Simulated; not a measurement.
NbSe(SMe)3 (C3H9NbS3Se). The state is a singlet with charge 0. Geometry PBE-D4/def2-SVP.

```xyz
17

Nb    0.3484   -0.0978    0.1036
Se   -1.7976    0.4439   -0.5233
S     0.9344   -2.2052   -0.7615
C     0.1138   -2.3755   -2.4021
H    -0.9842   -2.3989   -2.2706
H     0.4654   -3.3276   -2.8444
H     0.3934   -1.5358   -3.0648
S     0.5089   -0.1571    2.4493
C    -1.1042   -0.7583    3.1053
H    -1.8997   -0.0266    2.8692
H    -0.9920   -0.8593    4.2020
H    -1.3586   -1.7413    2.6680
S     1.8540    1.5074   -0.7264
C     0.9977    3.1382   -0.7015
H     0.1400    3.1212   -1.3997
H     1.7359    3.8982   -1.0221
H     0.6445    3.3745    0.3191
```

In the def2 sets Nb takes a core potential, while STO-3G treats all electrons; there is no spin–orbit coupling. B3LYP takes the VWN-RPA correlation.

Problem. Estimate the orbital energies around the gap (eV) with HF/STO-3G, PBE-D4/def2-TZVP, r2SCAN-D4/def2-TZVP, B97M-V/def2-TZVP, B3LYP-D4/def2-TZVP.

Solution. 
```
orbital  HF/STO-3G  PBE-D4/def2-TZVP  r2SCAN-D4/def2-TZVP  B97M-V/def2-TZVP  B3LYP-D4/def2-TZVP
 HOMO−5      -7.93             -7.08                -7.38             -7.45               -8.02
 HOMO−4      -7.71             -6.63                -6.90             -6.94               -7.55
 HOMO−3      -7.70             -6.62                -6.89             -6.93               -7.54
 HOMO−2      -6.82             -6.11                -6.36             -6.38               -6.93
 HOMO−1      -6.53             -6.10                -6.35             -6.38               -6.93
   HOMO      -6.53             -5.98                -6.24             -6.33               -6.85
   LUMO       4.27             -3.32                -3.30             -3.25               -2.82
 LUMO+1       4.27             -3.31                -3.29             -3.24               -2.81
 LUMO+2       4.98             -2.53                -2.47             -2.53               -2.07
 LUMO+3       5.56             -2.00                -1.94             -1.92               -1.50
 LUMO+4       5.57             -1.99                -1.93             -1.91               -1.49
 LUMO+5      11.05             -0.31                 0.18             -0.18                0.15
```

Time and hardware: 5 timed runs behind this (inputs of 17 atoms) took 2.8 to 43 s of wall time each (median 20 s), on 4 threads of Intel Xeon at 2.5 GHz. Among them: PBE-D4/def2-TZVP single point, 9.1 s; r2SCAN-D4/def2-TZVP single point, 20 s; B3LYP-D4/def2-TZVP single point, 28 s; B97M-V/def2-TZVP single point, 43 s. Launch command: `dft run in.yaml --threads 4 --pin off --events-out ev --progress --plain --max-ram 4787MiB`. Each time covers all that its run computed. The hosts were shared, so the times are rough. The program was a development build.
